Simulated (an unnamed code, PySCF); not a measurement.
This unnamed-code input computes a CCSD(T)/cc-pVDZ energy:

Unnamed-code input:
```yaml
crystal:
  periodic: [false, false, false]
  atoms:
    - {symbol: F, position_ang: [-0.00000000, -0.00000000, -1.72816969]}
    - {symbol: F, position_ang: [0.00000000, 0.00000000, 0.00000000]}
    - {symbol: F, position_ang: [0.00000000, 0.00000000, 1.72816969]}
basis:
  gaussian:
    orbitals: cc-pVDZ
total_charge: -1
magnetization: {spin_polarized: false}
correlation: {method: ccsd_t, electrons: outside_noble_gas}
```

Write an input for the same energy in PySCF and say what it gives.


```python
from pyscf import gto, scf, mp, cc as ccmod

mol = gto.M(
    atom='''
    F    -0.00000000   -0.00000000   -1.72816969
    F     0.00000000    0.00000000    0.00000000
    F     0.00000000    0.00000000    1.72816969
    ''',
    basis='cc-pvdz',
    charge=-1,
    spin=0,
    verbose=4,
)

mf = scf.RHF(mol)
mf.conv_tol = 1e-10
mf.max_cycle = 100
mf.kernel()
mp2 = mp.MP2(mf, frozen=3).run()
cc = ccmod.CCSD(mf, frozen=3)
cc.max_cycle = 100
cc.kernel()
et = cc.ccsd_t()
print(f'E(CCSD(T)) = {cc.e_tot + et:.9f}')
```
It gives -298.72883 Eh, and the unnamed code -298.72882 Eh, a difference of 0.01 mEh.

It need not be the lowest isomer of its formula.
